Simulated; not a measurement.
Input:

```yaml
crystal:
  periodic: [false, false, false]
  atoms:
    - { symbol: In, position_ang: [0.0, 0.0, 0.0] }
    - { symbol: O, position_ang: [0.0, 0.0, 2.34] }
    - { symbol: H, position_ang: [-0.9095, -0.2814, 2.6771] }
    - { symbol: Cl, position_ang: [2.113, 0.0, -1.22] }
    - { symbol: Cl, position_ang: [-2.113, 0.0, -1.22] }
    - { symbol: "N", position_ang: [0.5183, 2.247, 0.7662] }
    - { symbol: H, position_ang: [1.2915, 2.4002, 1.4749] }
    - { symbol: H, position_ang: [-0.0289, 3.0741, 0.3918] }
    - { symbol: H, position_ang: [0.3117, 1.3516, 1.9381] }
basis:
  gaussian: { orbitals: def2-SVP }
hamiltonian:
  xc: pbe0
  dispersion: d4
relax:
  f_tol: 0.15
  max_steps: 25
  restrain:
    - { distance: [0, 5], at: 2.13, k: 30.0 }
    - { distance: [8, 1], at: 1.01, k: 30.0 }
    - { distance: [0, 1], at: 3.19, k: 30.0 }
    - { distance: [8, 5], at: 2.26, k: 30.0 }
output:
  orbitals: {}
```

Command:

```bash
$ dft run input.yaml --threads 4 --pin off --max-ram 5120MiB --backend cpu --events-out ev --progress --plain --runs-dir out
```

Hardware: 4 threads of Arm Neoverse V2, on a shared host.

Task: Roughly how long does this run take, and how much memory?

Result: 22 s, with a peak of 0.29 GiB, for 10 ionic steps.
